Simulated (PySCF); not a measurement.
A series of related molecules.

All values: PBE0/pcSseg-1 (PySCF) at GFN2-xTB geometries, gas phase, one conformer each.

Question: Rank by the lowest IAO charge on any atom, highest value first.
A. `CN[SiH2]c1ncccn1`
B. `c1cccc(n1)[Si@@H](NC)C`
C. `[SiH3]N[SiH2]c1ccccn1`

Answer: A (-0.683 e), B (-0.743 e), C (-0.946 e).

Question: Rank by the highest IAO charge on any atom, lowest value first.
A. `c1(nnccc1)[SiH2]NC`
B. `CN[Si@H](F)c1ccccn1`
C. `CN[SiH2]Cc1ccccn1`
D. `CN[Si@@H](C)C1=CC=CC=N1`
E. `O([SiH2]NC)c1ccccn1`
F. `CN[Si@H](P)c1ccccn1`

Answer: F (+0.876 e), A (+0.895 e), C (+0.911 e), D (+1.038 e), E (+1.113 e), B (+1.292 e).

Question: Rank by the highest Hirshfeld charge on any atom, highest value first.
A. `CN[Si@H](F)c1ccccn1`
B. `CN[Si@@H](C)C1=CC=CC=N1`
C. `CN[SiH2]Oc1ccccn1`
D. `CCN[SiH2]c1ccccn1`
E. `CN[Si@H](P)c1ccccn1`
F. `CN[SiH2]CC1=CC=CC=N1`

Answer: A (+0.437 e), C (+0.403 e), B (+0.382 e), F (+0.364 e), D (+0.353 e), E (+0.325 e).

All values together:

```
               SMILES                         change     formula  μ (D)  HOMO (eV)  LUMO (eV)  lowest IAO charge (e)  highest IAO charge (e)  lowest Hirshfeld charge (e)  highest Hirshfeld charge (e)
     CN[SiH2]c1ccccn1                         parent   C6H10N2Si   2.45      -6.72      -0.90             -0.683 (N)             +0.899 (Si)                   -0.245 (N)                   +0.354 (Si)
    CN[SiH2]Oc1ccccn1    O inserted into a Si-C bond  C6H10N2OSi   1.21      -6.58      -0.74             -0.693 (N)             +1.113 (Si)                   -0.253 (N)                   +0.403 (Si)
  CN[Si@H](F)c1ccccn1          H on Si replaced by F   C6H9FN2Si   2.22      -6.85      -1.11             -0.678 (N)             +1.292 (Si)                   -0.242 (N)                   +0.437 (Si)
    CN[SiH2]Cc1ccccn1  CH2 inserted into a Si-C bond   C7H12N2Si   1.21      -6.64      -0.60             -0.680 (N)             +0.911 (Si)                   -0.248 (N)                   +0.364 (Si)
     CN[SiH2]c1cccnn1          ring CH replaced by N    C5H9N3Si   4.30      -6.51      -1.34             -0.680 (N)             +0.895 (Si)                   -0.245 (N)                   +0.365 (Si)
     CN[SiH2]c1cnccn1          ring CH replaced by N    C5H9N3Si   1.22      -6.85      -1.47             -0.679 (N)             +0.901 (Si)                   -0.247 (N)                   +0.360 (Si)
     CN[SiH2]c1ncccn1          ring CH replaced by N    C5H9N3Si   2.45      -6.44      -1.23             -0.683 (N)             +0.908 (Si)                   -0.248 (N)                   +0.351 (Si)
[SiH3]N[SiH2]c1ccccn1               C replaced by Si  C5H10N2Si2   2.76      -7.09      -1.05             -0.946 (N)             +0.900 (Si)                   -0.333 (N)                   +0.360 (Si)
    CCN[SiH2]c1ccccn1   CH2 inserted into a C-N bond   C7H12N2Si   1.96      -6.65      -0.91             -0.676 (N)             +0.891 (Si)                   -0.245 (N)                   +0.353 (Si)
 CN[Si@@H](C)c1ccccn1        H on Si replaced by CH3   C7H12N2Si   1.58      -6.25      -0.86             -0.743 (C)             +1.038 (Si)                   -0.248 (N)                   +0.382 (Si)
  CN[Si@H](P)c1ccccn1        H on Si replaced by PH2  C6H11N2PSi   1.07      -6.60      -1.01             -0.675 (N)             +0.876 (Si)                   -0.246 (N)                   +0.325 (Si)
 CN[SiH2]c1cc(Cl)ccn1          H on C replaced by Cl  C6H9ClN2Si   0.84      -6.57      -1.19             -0.677 (N)             +0.902 (Si)                   -0.245 (N)                   +0.356 (Si)
```

Conformers: `[CH3:1][NH:2][SiH2:3][c:4]1[cH:5][cH:6][cH:7][cH:8][n:9]1` with C1–N2–Si3–C4 174°, N2–Si3–C4–C5 -27°; `[CH3:1][NH:2][SiH2:3][O:4][c:5]1[cH:6][cH:7][cH:8][cH:9][n:10]1` with C1–N2–Si3–O4 177°, N2–Si3–O4–C5 176°, Si3–O4–C5–C6 180°; `[CH3:1][NH:2][Si@H:3]([F:4])[c:5]1[cH:6][cH:7][cH:8][cH:9][n:10]1` with C1–N2–Si3–F4 -64°, N2–Si3–C5–C6 157°; `[CH3:1][NH:2][SiH2:3][CH2:4][c:5]1[cH:6][cH:7][cH:8][cH:9][n:10]1` with C1–N2–Si3–C4 178°, N2–Si3–C4–C5 -173°, Si3–C4–C5–C6 87°; `[CH3:1][NH:2][SiH2:3][c:4]1[cH:5][cH:6][cH:7][n:8][n:9]1` with C1–N2–Si3–C4 56°, N2–Si3–C4–C5 40°; `[CH3:1][NH:2][SiH2:3][c:4]1[cH:5][n:6][cH:7][cH:8][n:9]1` with C1–N2–Si3–C4 177°, N2–Si3–C4–C5 -56°; `[CH3:1][NH:2][SiH2:3][c:4]1[n:5][cH:6][cH:7][cH:8][n:9]1` with C1–N2–Si3–C4 176°, N2–Si3–C4–N5 -14°; `[SiH3:1][NH:2][SiH2:3][c:4]1[cH:5][cH:6][cH:7][cH:8][n:9]1` with Si1–N2–Si3–C4 -171°, N2–Si3–C4–C5 -173°; `[CH3:1][CH2:2][NH:3][SiH2:4][c:5]1[cH:6][cH:7][cH:8][cH:9][n:10]1` with C1–C2–N3–Si4 -82°, C2–N3–Si4–C5 -179°, N3–Si4–C5–C6 72°; `[CH3:1][NH:2][Si@@H:3]([CH3:4])[c:5]1[cH:6][cH:7][cH:8][cH:9][n:10]1` with C1–N2–Si3–C4 51°, N2–Si3–C5–C6 169°; `[CH3:1][NH:2][Si@H:3]([PH2:4])[c:5]1[cH:6][cH:7][cH:8][cH:9][n:10]1` with C1–N2–Si3–P4 -52°, N2–Si3–P4–H 176° and 84°, N2–Si3–C5–C6 118°; `[CH3:1][NH:2][SiH2:3][c:4]1[cH:5][c:6]([Cl:7])[cH:8][cH:9][n:10]1` with C1–N2–Si3–C4 175°, N2–Si3–C4–C5 161°.

Question: Give the shifts from the parent, `CN[SiH2]c1ccccn1`.

Answer: 
```json
{"SMILES": "CN[SiH2]Oc1ccccn1", "change in μ (D)": "-1.24", "change in HOMO (eV)": "+0.14", "change in LUMO (eV)": "+0.16"}
{"SMILES": "CN[Si@H](F)c1ccccn1", "change in μ (D)": "-0.23", "change in HOMO (eV)": "-0.13", "change in LUMO (eV)": "-0.21"}
{"SMILES": "CN[SiH2]Cc1ccccn1", "change in μ (D)": "-1.24", "change in HOMO (eV)": "+0.08", "change in LUMO (eV)": "+0.30"}
{"SMILES": "CN[SiH2]c1cccnn1", "change in μ (D)": "+1.85", "change in HOMO (eV)": "+0.21", "change in LUMO (eV)": "-0.44"}
{"SMILES": "CN[SiH2]c1cnccn1", "change in μ (D)": "-1.23", "change in HOMO (eV)": "-0.13", "change in LUMO (eV)": "-0.57"}
{"SMILES": "CN[SiH2]c1ncccn1", "change in μ (D)": "0.00", "change in HOMO (eV)": "+0.28", "change in LUMO (eV)": "-0.33"}
{"SMILES": "[SiH3]N[SiH2]c1ccccn1", "change in μ (D)": "+0.31", "change in HOMO (eV)": "-0.37", "change in LUMO (eV)": "-0.15"}
{"SMILES": "CCN[SiH2]c1ccccn1", "change in μ (D)": "-0.49", "change in HOMO (eV)": "+0.07", "change in LUMO (eV)": "-0.01"}
{"SMILES": "CN[Si@@H](C)c1ccccn1", "change in μ (D)": "-0.87", "change in HOMO (eV)": "+0.47", "change in LUMO (eV)": "+0.04"}
{"SMILES": "CN[Si@H](P)c1ccccn1", "change in μ (D)": "-1.38", "change in HOMO (eV)": "+0.12", "change in LUMO (eV)": "-0.11"}
{"SMILES": "CN[SiH2]c1cc(Cl)ccn1", "change in μ (D)": "-1.61", "change in HOMO (eV)": "+0.15", "change in LUMO (eV)": "-0.29"}
```

Run times: 12 timed runs behind this (PBE0/pcSseg-1 NMR shielding; inputs of 18 to 22 atoms) took 41 s to 2.1 min of wall time each (median 70 s), on one thread of Arm Neoverse N1 or Arm Neoverse V1. The hosts were shared, so the times are rough.
